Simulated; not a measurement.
Cl XII, 6 electrons, occupied as 1s1 2s2 2p(1/2: 2, 3/2: 1) (not the ground configuration).

All-electron calculation, Dirac Kohn-Sham, PBE, spin-unpolarised, spherical densities, finite nucleus; Fermi nuclear charge, rms radius 3.3654 fm. Program: a radial shooting solver on a logarithmic mesh with Libxc functionals.

Energy parts (Ry):
total: -565.82839
kinetic: 569.71776
electron-nucleus: -1217.28984
Hartree: 108.33891
exchange-correlation: -26.59522

Orbitals (lengths in bohr, moments of r in powers of bohr; <r^-3> diverges for s and p1/2; r(max) is where P^2 peaks):
[
 {"orbital": "1s1/2", "occ.": "1", "eigenvalue (Ry)": "-245.9126", "r(max)": "0.05867", "<r^-3>": "-", "<r^2>": "0.01063", "small-component weight": "3.79e-03"},
 {"orbital": "2s1/2", "occ.": "2", "eigenvalue (Ry)": "-45.64710", "r(max)": "0.3317", "<r^-3>": "-", "<r^2>": "0.1803", "small-component weight": "7.52e-04"},
 {"orbital": "2p1/2", "occ.": "2", "eigenvalue (Ry)": "-42.68436", "r(max)": "0.2633", "<r^-3>": "-", "<r^2>": "0.1396", "small-component weight": "7.46e-04"},
 {"orbital": "2p3/2", "occ.": "1", "eigenvalue (Ry)": "-42.49177", "r(max)": "0.2648", "<r^-3>": "148.3", "<r^2>": "0.1410", "small-component weight": "7.42e-04"}
]

The highest occupied level is 2p3/2 at -578.13 eV. The density falls to 0.001 e/bohr^3 at r = 1.17 bohr. The electron density at the nucleus is 2057 e/bohr^3.

The calculation behind this took 0.05 s of wall time on one thread (processor not recorded).
